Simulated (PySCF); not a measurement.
All values below come from PBE-D3(BJ)/def2-TZVP // B3LYP-D3(BJ)/def2-SVP run with PySCF 2.14.0. Isolated molecules, 0 K electronic values unless said otherwise. One relaxed conformer stands for a flexible species; it need not be the lowest. Excitations are Tamm–Dancoff values on a coarser integration grid. The basis has no diffuse functions, so Rydberg states are missing or too high.

Reference species (SMILES): `CO[SiH2]CC#N` (neutral, multiplicity 1).

```
Quantity           Result
---------------  --------
S1–T1 gap (TDA)   0.25 eV
LUMO             -0.89 eV
```

Changed species: `[SiH2](CC#N)C[SiH2]C[SiH2]OC` (n = 3; the reference has n = 1).

### Question
Give the shifts of the S1–T1 gap (TDA) and LUMO.

### Answer
the S1–T1 gap (TDA) falls by 0.16 eV, to 0.09 eV; the LUMO stays essentially unchanged.
